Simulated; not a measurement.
Es35+, 64 electrons, occupied as [Kr] 4d10 4f14 5s2 5p2. All-electron calculation, scalar-relativistic Kohn-Sham, exchange-only LDA, spin-polarised, spherical densities, point nucleus; open shells are filled with parallel spins first (spin-orbit coupling, left out, can overturn this in heavy ions). Program: a radial shooting solver on a logarithmic mesh with Libxc functionals.

Unscreened Slater integrals over Kohn-Sham orbitals (eV). They are taken over the spin-up orbitals. Empty in this configuration: 5d.

F0(5p,5p): 41.732
F2(5p,5p): 22.390
F0(5p,5s): 43.420
G1(5p,5s): 28.567
F0(5p,4f): 50.843
F2(5p,4f): 17.030
G2(5p,4f): 5.0894
G4(5p,4f): 4.8422
F0(5p,4d): 50.458
F2(5p,4d): 17.600
G1(5p,4d): 4.9893
G3(5p,4d): 5.1231
F0(5p,5d): 40.343
F2(5p,5d): 21.299
G1(5p,5d): 26.922
G3(5p,5d): 17.215
F0(5s,5s): 45.472
F0(5s,4f): 54.380
G3(5s,4f): 6.3361
F0(5s,4d): 53.930
G2(5s,4d): 6.7156
F0(5s,5d): 41.801
G2(5s,5d): 19.685
F0(4f,4f): 82.252
F2(4f,4f): 43.179
F4(4f,4f): 28.073
F6(4f,4f): 20.504
F0(4f,4d): 79.338
F2(4f,4d): 39.532
F4(4f,4d): 25.653
G1(4f,4d): 42.027
G3(4f,4d): 28.441
G5(4f,4d): 20.727
F0(4f,5d): 48.503
F2(4f,5d): 15.327
F4(4f,5d): 7.9262
G1(4f,5d): 4.4032
G3(4f,5d): 4.8052
G5(4f,5d): 4.1013
F0(4d,4d): 77.899
F2(4d,4d): 39.713
F4(4d,4d): 26.895
F0(4d,5d): 48.147
F2(4d,5d): 15.818
F4(4d,5d): 8.2162
G0(4d,5d): 3.9391
G2(4d,5d): 4.9510
G4(4d,5d): 4.2765
F0(5d,5d): 39.144
F2(5d,5d): 20.635
F4(5d,5d): 14.340

Derived for the open shells (J is the average intra-shell exchange parameter used in DFT+U). 5p: J = F2/5 = 4.478 eV.

Run time: the calculation behind this took 0.3 s (wall time) on one thread (processor not recorded).
